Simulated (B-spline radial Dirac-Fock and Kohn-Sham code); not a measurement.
# Atomic SCF run for Cm

ΔSCF core binding energies without Breit or QED terms, calculated with a radial B-spline solver. Keys: rel is the Hamiltonian (dirac, or spin-free x2c and nr, where L3 and M5 stand for the whole 2p and 3d shells), method is hf or an exchange,correlation pair (spin-unpolarised, also for the hole states), nuc the nuclear model, radius_factor scales its radius, rmax is the box in bohr, h the logarithmic mesh step, order the B-spline order, points the quadrature points per cell, c_factor scales the speed of light, and damp, ndamp, maxit and tol steer the iteration. The run stops when the commutator error falls below 10·tol·max(1, Z/10), or the numerical noise floor, and the energy has settled to about 1e-8 Ha; the virial ratio is −V/T.

Input (task.json):

```json
{"items": [{"Z": 96, "q": 0, "cfg": [[1, 0, 2], [2, 0, 2], [2, 1, 6], [3, 0, 2], [3, 1, 6], [3, 2, 10], [4, 0, 2], [4, 1, 6], [4, 2, 10], [4, 3, 14], [5, 0, 2], [5, 1, 6], [5, 2, 10], [5, 3, 7], [6, 0, 2], [6, 1, 6], [6, 2, 1], [7, 0, 2]], "A": 247, "rrms": 5.8153, "do": "settings", "holes": ["K", "L3", "M5"],
  "settings": [{"rel": "dirac", "method": "hf", "nuc": "gauss", "radius_factor": 1.0, "rmax": 25.0, "h": 0.4, "order": 8, "points": 10, "c_factor": 1.0, "maxit": 60, "damp": 0.5, "ndamp": 3, "tol": 1e-08}]}]}
```

Command: `python xray2_run.py task.json out`

Ground-state iterations:

```
iter   energy (Ha)        error
   1   -31302.93975130  5.52e+00
   2   -31315.62007671  9.29e-01
   3   -31323.72028339  2.67e-01
   4   -31324.54203360  8.93e-02
   5   -31324.68043627  3.84e-02
   6   -31324.70463725  1.41e-02
   7   -31324.70736238  3.84e-03
   8   -31324.70807118  2.08e-03
   9   -31324.70825328  4.39e-04
  10   -31324.70826086  8.24e-05
  11   -31324.70826120  8.06e-06
  12   -31324.70826121  9.46e-07
```

The ground state converged in 12 iterations, with total energy -31324.70826 Ha, virial ratio 1.79872 and highest orbital energy -4.81 eV. ΔSCF binding energies: K (1s) 129096.9 eV, L3 (2p3/2) 19045.6 eV, M5 (3d5/2) 4027.4 eV.
